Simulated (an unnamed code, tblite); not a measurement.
Cost and result up the ladder for Au(CO)(SH) (CHAuOS) (5 atoms). The state is a singlet with charge 0. Geometry: PBE-D4/def2-TZVP.

```xyz
5

Au    0.2285   -0.0260    0.1178
C    -0.6870   -1.6220    0.6382
O    -1.2518   -2.5719    0.9389
S     1.3581    1.8531   -0.4715
H     0.3522    2.3669   -1.2233
```

The unnamed code on 4 threads of Arm Neoverse V2 on a shared host; xTB runs through tblite. Times are rough, summed over both states, and most runs start from the orbitals of an earlier one. PBE0-D4/def2-TZVP serves as the yardstick here, not as an exact answer. The other state is a triplet.

In the def2 sets Au takes a core potential; there is no spin–orbit coupling. The xTB rows come from tblite.

xTB has no spin-polarisation term.

```tsv
level	functions	vertical triplet (eV)	difference from PBE0-D4/def2-TZVP (eV)
r2SCAN-D4/def2-TZVP	145	3.65	-0.02
PBE0-D4/def2-TZVP	145	3.66	0.00
GFN1-xTB	28	3.01	-0.65
GFN2-xTB	27	3.33	-0.33
PBE-D4/def2-TZVP (with forces)	145	3.64	-0.02
```

(1) Estimate how long each takes.

Answers

(1) PBE-D4/def2-TZVP (with forces) 4.2 s; PBE0-D4/def2-TZVP 7.8 s; r2SCAN-D4/def2-TZVP 13 s. On shared hardware such times vary by a factor of up to 3.

Timing on Arm Neoverse V2: r2SCAN-D4/def2-TZVP single point in the unnamed code (2 runs), 2.4 to 11 s each on 4 threads. Each time covers all that its run computed. The machines were shared with other jobs. The unnamed code was a development build.
